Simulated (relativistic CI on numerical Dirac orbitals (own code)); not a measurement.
# Fm2+: 5f valence photoemission

Computed with this model: Dirac-Coulomb-Breit CI, KLI orbitals optimised for each configuration, model QED (radiative potential, 1s self-energy scaled to tabulated hydrogen-like ionisation energies), valence Slater integrals scaled by 0.8, multiplet model of photoemission in the sudden approximation; configurations [Rn] 5f12 → [Rn] 5f11; 80 K; Lorentzian 0.14 eV and Gaussian 0.3 eV FWHM. Energies are those of the free ion, without screening or charge transfer. The energies are binding energies and can lie tens of eV above those of solids. S is read from ⟨S²⟩ = S(S + 1).

Field parameters in Wybourne normalisation; cubic f-shell fields have B⁴₄ = √(5/14) B⁴₀ and B⁶₄ = −√(7/2) B⁶₀. The field is a parameter set, without covalency.

Computed curve for D3d, B20 = -1440, B40 = -1540, B43 = -610, B60 = 650, B63 = 1040, B66 = -220 cm⁻¹, scaled to 100 at the maximum (points under 2 are left out and the grid is thinned):

```
Energy (eV)  Intensity
       20.4        2.2
       20.5        2.8
       20.6        3.9
       20.8       11.0
       20.9       23.7
       21.0       50.3
       21.1       84.7
       21.2      100.0
       21.3       80.5
       21.5       22.0
       21.6       11.2
       21.7        7.3
       21.8        6.2
       21.9        6.8
       22.1       17.6
       22.2       30.1
       22.3       43.3
       22.4       53.3
       22.5       60.3
       22.7       58.3
       22.8       47.7
       22.9       32.1
       23.0       17.9
       23.1        9.8
       23.2        6.5
       23.4        6.8
       23.5       10.3
       23.6       17.5
       23.7       28.2
       23.8       39.7
       24.0       46.6
       24.1       41.3
       24.2       42.3
       24.3       55.1
       24.4       68.6
       24.6       55.2
       24.7       38.4
       24.8       24.1
       24.9       16.3
       25.0       15.3
       25.1       17.6
       25.3       19.6
       25.4       21.8
       25.5       32.3
       25.6       52.1
       25.7       68.0
       25.9       42.8
       26.0       22.4
       26.1       10.9
       26.2        6.1
       26.3        4.3
       26.5        3.1
       26.6        3.1
       26.7        3.1
       26.8        2.7
       26.9        2.0
       27.6        2.6
       27.8        4.2
       27.9        3.5
       28.0        2.2
```

The ground state has S = 0.98, and the centroid lies at 23.48 eV.
